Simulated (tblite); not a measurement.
Computed with GFN2-xTB (tblite): harmonic, unscaled wavenumbers at the GFN2-xTB geometry, gas phase. This tight-binding method is rough: wavenumbers can miss measured ones by several per cent, in bad cases by 10 to 20. Modes of hydrogen on phosphorus can be 10 to 20 % off. One conformer each. Thermal functions are those of the rigid rotor and harmonic oscillator, without mixing of conformers.

Question: Order these by their heat capacity Cp at 298.15 K, highest first (cal/(mol K)).
A. `C#C/P=C(\F)N(C)C`
B. `CCn1nccc1C#N`
C. `C=CC[P@H](C)=O`
D. `C1=CN=C(C2CC2)N=N1`
E. `OCPC1CC1`

Answer: A (36.5), B (32.1), C (30.6), D (30.1), E (29.0).

```csv
SMILES,atoms,mass (u),symmetry number,modes under 300 cm⁻¹,ZPE (kcal/mol),S translation (cal/(mol K)),S rotation,S vibration,S,Cp
C#C/P=C(\F)N(C)C,15,131.03,1,8,67.6,40.5,28.9,30.2,99.7,36.5
CCn1nccc1C#N,16,121.06,1,5,77.5,40.3,28.7,21.8,90.9,32.1
C=CC[P@H](C)=O,15,104.04,1,5,74.5,39.9,27.5,21.7,89.1,30.6
c1cnc(C2CC2)nn1,16,121.06,1,4,77.0,40.3,28.4,18.3,87.1,30.1
OCPC1CC1,15,104.04,1,5,75.6,39.9,27.5,19.9,87.3,29.0
```

Entropies and Cp are for 298.15 K and 1 bar.
